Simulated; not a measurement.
Ca4+, 16 electrons, occupied as [Ne] 3s2 3p4. Method: scalar-relativistic Kohn-Sham, PW91, spin-polarised, spherical densities, finite nucleus; open shells are filled with parallel spins first; Fermi nuclear charge, rms radius 3.4776 fm; computed with a radial shooting solver on a logarithmic mesh with Libxc functionals.

Unscreened Slater integrals over Kohn-Sham orbitals (eV). They are taken over the spin-up orbitals.

integral    value
F0(3p,3p)  21.223
F2(3p,3p)  10.803
F0(3p,3s)  21.775
G1(3p,3s)  14.580
F0(3p,2p)  28.632
F2(3p,2p)  5.6731
G0(3p,2p)  2.2858
G2(3p,2p)  2.3532
F0(3s,3s)  22.384
F0(3s,2p)  29.607
G1(3s,2p)  2.4793
F0(2p,2p)  76.188
F2(2p,2p)  35.605

Derived for the open shells (J is the average intra-shell exchange parameter used in DFT+U). 3p: J = F2/5 = 2.161 eV; in LS coupling 1D lies 6 F2/25 = 2.593 eV above 3P.

The run behind this needed 0.2 s on one thread (processor not recorded).
